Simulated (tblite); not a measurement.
Parent: `[CH3:1][CH2:2][CH:3]1[C@@H:4]([F:5])[C@@H:6]1[F:7]` with C1–C2–C3–C4 84°, C5H8F2.

The geometries are computed with GFN2-xTB (gas phase). One conformer each, not checked by frequencies here.

```json
{"coordinate of the parent": "C1–C2", "value": "1.526 Å"}
{"coordinate of the parent": "C2–C3", "value": "1.512 Å"}
{"coordinate of the parent": "C3–C4", "value": "1.505 Å"}
{"coordinate of the parent": "C4–F5", "value": "1.362 Å"}
{"coordinate of the parent": "C4–C6", "value": "1.496 Å"}
{"coordinate of the parent": "C6–F7", "value": "1.362 Å"}
{"coordinate of the parent": "C3–C6", "value": "1.501 Å"}
{"coordinate of the parent": "C1–C2–C3", "value": "111.0°"}
{"coordinate of the parent": "C2–C3–C4", "value": "120.6°"}
{"coordinate of the parent": "C2–C3–C6", "value": "120.3°"}
{"coordinate of the parent": "C4–C3–C6", "value": "59.7°"}
{"coordinate of the parent": "C3–C4–F5", "value": "118.9°"}
{"coordinate of the parent": "C3–C4–C6", "value": "60.0°"}
{"coordinate of the parent": "F5–C4–C6", "value": "117.4°"}
{"coordinate of the parent": "C4–C6–F7", "value": "117.7°"}
{"coordinate of the parent": "C3–C6–C4", "value": "60.3°"}
{"coordinate of the parent": "C3–C6–F7", "value": "118.8°"}
```

**Question.** How does the shared frame change in `[CH2:1]=[C:2]([CH3:3])[C@@H:4]([CH3:5])[C@H:6]1[C@H:7]([F:8])[C@@H:9]1[F:10]` with C1–C2–C4–C5 105°, C2–C4–C6–C7 68°, C8H12F2? Atoms pair as C1 = C5, C2 = C4, C3 = C6, C4 = C9, F5 = F10, C6 = C7, F7 = F8 (parent first).

**Answer.** 
```csv
parent,relative,value in the relative,change
C1–C2,C5–C4,1.532 Å,+0.006
C2–C3,C4–C6,1.517 Å,+0.005
C3–C4,C6–C9,1.501 Å,-0.004
C4–F5,C9–F10,1.358 Å,-0.004
C4–C6,C9–C7,1.502 Å,+0.006
C6–F7,C7–F8,1.359 Å,-0.003
C3–C6,C6–C7,1.501 Å,0.000
C1–C2–C3,C5–C4–C6,109.8°,-1.2
C2–C3–C4,C4–C6–C9,121.0°,+0.4
C2–C3–C6,C4–C6–C7,120.8°,+0.5
C4–C3–C6,C9–C6–C7,60.0°,+0.3
C3–C4–F5,C6–C9–F10,118.4°,-0.5
C3–C4–C6,C6–C9–C7,60.0°,0.0
F5–C4–C6,F10–C9–C7,119.4°,+2.0
C4–C6–F7,C9–C7–F8,119.5°,+1.8
C3–C6–C4,C6–C7–C9,60.0°,-0.3
C3–C6–F7,C6–C7–F8,118.3°,-0.5
```

Of the parent's bonds, C1–C2, C2–C3 and C4–C6 change most and about equally (+0.005 to +0.006 Å). Bonds of the relative outside the shared frame: C1=C2 1.323, C2–C3 1.497, C2–C4 1.514 Å. Point group C1 → C1.

**Question.** How does the shared frame change in `[CH3:1][C@@H:2]([CH2:3][SiH3:4])[CH:5]1[C@H:6]([F:7])[C@H:8]1[F:9]` with C1–C2–C3–Si4 -63°, C1–C2–C5–C6 83°, C6H12F2Si? Atoms pair as C1 = C1, C2 = C2, C3 = C5, C4 = C6, F5 = F7, C6 = C8, F7 = F9 (parent first).

**Answer.** 
```json
{"parent": "C1–C2", "relative": "C1–C2", "value in the relative": "1.526 Å", "change": "0.000"}
{"parent": "C2–C3", "relative": "C2–C5", "value in the relative": "1.518 Å", "change": "+0.006"}
{"parent": "C3–C4", "relative": "C5–C6", "value in the relative": "1.500 Å", "change": "-0.005"}
{"parent": "C4–F5", "relative": "C6–F7", "value in the relative": "1.362 Å", "change": "0.000"}
{"parent": "C4–C6", "relative": "C6–C8", "value in the relative": "1.495 Å", "change": "-0.001"}
{"parent": "C6–F7", "relative": "C8–F9", "value in the relative": "1.362 Å", "change": "0.000"}
{"parent": "C3–C6", "relative": "C5–C8", "value in the relative": "1.503 Å", "change": "+0.002"}
{"parent": "C1–C2–C3", "relative": "C1–C2–C5", "value in the relative": "109.4°", "change": "-1.6"}
{"parent": "C2–C3–C4", "relative": "C2–C5–C6", "value in the relative": "120.1°", "change": "-0.5"}
{"parent": "C2–C3–C6", "relative": "C2–C5–C8", "value in the relative": "121.3°", "change": "+1.0"}
{"parent": "C4–C3–C6", "relative": "C6–C5–C8", "value in the relative": "59.7°", "change": "0.0"}
{"parent": "C3–C4–F5", "relative": "C5–C6–F7", "value in the relative": "119.1°", "change": "+0.2"}
{"parent": "C3–C4–C6", "relative": "C5–C6–C8", "value in the relative": "60.2°", "change": "+0.2"}
{"parent": "F5–C4–C6", "relative": "F7–C6–C8", "value in the relative": "117.9°", "change": "+0.5"}
{"parent": "C4–C6–F7", "relative": "C6–C8–F9", "value in the relative": "117.3°", "change": "-0.4"}
{"parent": "C3–C6–C4", "relative": "C5–C8–C6", "value in the relative": "60.1°", "change": "-0.2"}
{"parent": "C3–C6–F7", "relative": "C5–C8–F9", "value in the relative": "119.0°", "change": "+0.2"}
```

Of the parent's bonds, C2–C3 and C3–C4 change most and about equally (-0.005 to +0.006 Å). Bonds of the relative outside the shared frame: C2–C3 1.530, C3–Si4 1.904 Å. Point group C1 → C1.

**Question.** How does the shared frame change in `[CH3:1][C@@H:2]([Cl:3])[C@@H:4]1[C@H:5]([F:6])[C@@H:7]1[F:8]` with C1–C2–C4–C5 149°, C5H7ClF2? Atoms pair as C1 = C1, C2 = C2, C3 = C4, C4 = C7, F5 = F8, C6 = C5, F7 = F6 (parent first).

**Answer.** 
| parent | relative | value in the relative | change |
| --- | --- | --- | --- |
| C1–C2 | C1–C2 | 1.518 Å | -0.008 |
| C2–C3 | C2–C4 | 1.509 Å | -0.003 |
| C3–C4 | C4–C7 | 1.508 Å | +0.003 |
| C4–F5 | C7–F8 | 1.357 Å | -0.005 |
| C4–C6 | C7–C5 | 1.501 Å | +0.005 |
| C6–F7 | C5–F6 | 1.354 Å | -0.008 |
| C3–C6 | C4–C5 | 1.507 Å | +0.006 |
| C1–C2–C3 | C1–C2–C4 | 112.1° | +1.1 |
| C2–C3–C4 | C2–C4–C7 | 118.9° | -1.7 |
| C2–C3–C6 | C2–C4–C5 | 119.5° | -0.8 |
| C4–C3–C6 | C7–C4–C5 | 59.7° | 0.0 |
| C3–C4–F5 | C4–C7–F8 | 118.2° | -0.7 |
| C3–C4–C6 | C4–C7–C5 | 60.1° | +0.1 |
| F5–C4–C6 | F8–C7–C5 | 118.9° | +1.5 |
| C4–C6–F7 | C7–C5–F6 | 118.5° | +0.8 |
| C3–C6–C4 | C4–C5–C7 | 60.2° | -0.1 |
| C3–C6–F7 | C4–C5–F6 | 118.4° | -0.4 |

Of the parent's bonds, C1–C2 and C6–F7 change most and about equally (-0.008 Å). Bonds of the relative outside the shared frame: C2–Cl3 1.799 Å. Point group C1 → C1.

**Question.** How does the shared frame change in `[CH3:1][C@@H:2]([C:3](=[O:4])[O-:5])[CH:6]1[C@H:7]([F:8])[C@H:9]1[F:10]` (charge -1) with C1–C2–C3–O4 96°, C1–C2–C6–C7 61°, [C6H7F2O2]-? Atoms pair as C1 = C1, C2 = C2, C3 = C6, C4 = C7, F5 = F8, C6 = C9, F7 = F10 (parent first).

**Answer.** 
| parent | relative | value in the relative | change |
| --- | --- | --- | --- |
| C1–C2 | C1–C2 | 1.526 Å | 0.000 |
| C2–C3 | C2–C6 | 1.504 Å | -0.008 |
| C3–C4 | C6–C7 | 1.499 Å | -0.006 |
| C4–F5 | C7–F8 | 1.378 Å | +0.016 |
| C4–C6 | C7–C9 | 1.494 Å | -0.002 |
| C6–F7 | C9–F10 | 1.371 Å | +0.009 |
| C3–C6 | C6–C9 | 1.499 Å | -0.002 |
| C1–C2–C3 | C1–C2–C6 | 111.4° | +0.4 |
| C2–C3–C4 | C2–C6–C7 | 122.2° | +1.6 |
| C2–C3–C6 | C2–C6–C9 | 123.3° | +3.0 |
| C4–C3–C6 | C7–C6–C9 | 59.8° | +0.1 |
| C3–C4–F5 | C6–C7–F8 | 120.8° | +1.9 |
| C3–C4–C6 | C6–C7–C9 | 60.1° | +0.1 |
| F5–C4–C6 | F8–C7–C9 | 117.9° | +0.5 |
| C4–C6–F7 | C7–C9–F10 | 116.8° | -0.9 |
| C3–C6–C4 | C6–C9–C7 | 60.1° | -0.2 |
| C3–C6–F7 | C6–C9–F10 | 121.2° | +2.4 |

Of the parent's bonds, C4–F5 changes most (+0.016 Å). Bonds of the relative outside the shared frame: C2–C3 1.621, C3=O4 1.234, C3–O5 1.231 Å. Point group C1 → C1.

Timing: 5 timed runs behind this (GFN2-xTB geometry optimisation; inputs of 15 to 22 atoms) needed 0.12 to 1.5 s of wall time each (median 1.2 s), on one thread of Arm Neoverse N1 or Arm Neoverse V1. The hosts were shared with other jobs, which can slow a run.
